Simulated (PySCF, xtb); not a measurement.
C₃H₅FOSi, SMILES C#C[Si@H](O)CF. The values are those of a single conformer.

Harmonic wavenumbers (cm⁻¹) from GFN2-xTB (xtb) at its own minimum, in rising order: 46, 103, 147, 171, 264, 284, 309, 333, 625, 628, 667, 685, 691, 716, 771, 813, 898, 1034, 1201, 1281, 1445, 2210, 2258, 2955, 2963, 3355, 3675.

Question: What does PBE-D3(BJ)/def2-SVP (PySCF 2.14.0) give at its own minimum? (The exact figures need the calculation; the answer reports its results.)

Answer: 57, 116, 141, 158, 187, 295, 323, 377, 587, 687, 692, 698, 712, 793, 800, 856, 899, 1041, 1189, 1259, 1402, 2082, 2175, 2949, 3010, 3388, 3767. Paired by order, the mean absolute difference is 36 cm⁻¹ and the zero-point energies are 43.6 and 43.8 kcal/mol.
